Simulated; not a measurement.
Kinetic energies: the exact non-interacting value of the Kohn-Sham orbitals and orbital-free approximations, in hartree. Species: As [Ar] 3d10 4s2 4p3; Al+ [Ne] 3s2; No [Rn] 5f14 7s2. All-electron calculation, non-relativistic Kohn-Sham, LDA (Slater exchange, Perdew-Wang correlation), spin-polarised, spherical densities, point nucleus. Program: a radial shooting solver on a logarithmic mesh with Libxc functionals. Every spin shell is full or empty, so the densities are truly spherical. Functionals are evaluated on that one density, not self-consistently.

functional,As,Al+,No
exact,2230.50,240.464,32775.1
Thomas-Fermi,2094.6,221.85,31380
TF + vW,3158.2,377.23,42061
TF + vW/9,2212.8,239.11,32567
LC94,2229.8,240.69,32787
APBEK,2231.6,241.02,32792
revAPBEK,2236.7,241.99,32832
LKT,2731.5,319.87,37533
Ernzerhof,2220.8,240.83,32627

Timing: 3 timed runs behind this took 0.13 to 0.38 s of wall time each, on one thread (processor not recorded).
